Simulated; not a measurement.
`[F][GaH][ZnH]` + `C[SeH]` → `C[Se][GaH][F]` + `[ZnH2]` at 500 K and 1 bar (cleavage of the Ga–Zn bond).

Program: an electronic-structure code. Geometries: PBE0-D4/def2-TZVP. ΔE: electronic, gas phase. CCSD(T)/CBS adds triple-zeta CCSD(T) − MP2 to the extrapolated MP2 energy (def2 sets, frozen cores). For Ga, Se outer-core shells are correlated without core-valence functions, which leaves a few kJ/mol of doubt a bond. Scalar relativity is left out up to krypton. Each species was taken in one conformer, which may not be the lowest.

```tsv
species	CCSD(T)/CBS energy (Eh)	H − E (kJ/mol)	S (J/(mol·K))
`[F][GaH][ZnH]`	-3803.33961	72.2	362.8
`C[SeH]`	-2441.15625	142.1	299.3
`C[Se][GaH][F]`	-4464.97288	166.2	414.0
`[ZnH2]`	-1779.54550	48.1	221.7
```

H − E and S are ideal-gas, rigid-rotor, harmonic terms from PBE0-D4/def2-TZVP, for one conformer and one mirror image of each species. 1 Eh = 2625.50 kJ/mol, R = 8.31446 J/(mol·K).

Task: By hand: ΔE, ΔH, ΔS and ΔG.

Result: ΔE = (-4464.97288) + (-1779.54550) − (-3803.33961) − (-2441.15625) = -0.02252 Eh = -59.1 kJ/mol. Δ(H − E) = 166.2 + 48.1 − 72.2 − 142.1 = 0.0, so ΔH = -59.1 kJ/mol. ΔS = 414.0 + 221.7 − 362.8 − 299.3 = -26.4 J/(mol·K). ΔG = -59.1 − 500 × (-26.4)/1000 = -45.9 kJ/mol.

Task: By hand: the equilibrium constant, and the temperature at which ΔG would vanish if ΔH and ΔS stayed fixed.

Result: log₁₀ K = −ΔG/(RT ln 10) = 4.8. ΔG = 0 at ΔH/ΔS = 2239 K.

ΔH outweighs TΔS. A doubt of 5 kJ/mol in ΔE shifts log₁₀ K by 0.5 here. Other conformers and mirror images would add mixing entropy, several J/(mol·K) or more a flexible species. These are equilibria of isolated gas molecules and say nothing of rates. Largest T1 diagnostic: 0.016 (customary marks: 0.02 for closed shells, 0.045 for open ones).

Wall-clock times of runs on species here (3 to 8 atoms): PBE0-D4/def2-TZVP relaxation (4 runs), 3.4 s to 2 min each; PBE0-D4/def2-TZVP vibrational analysis (4 runs), 9 s to 2.2 min each. They ran on 2 to 4 threads of Arm Neoverse V2 (where recorded). Some hosts were shared, and the program was a development build.
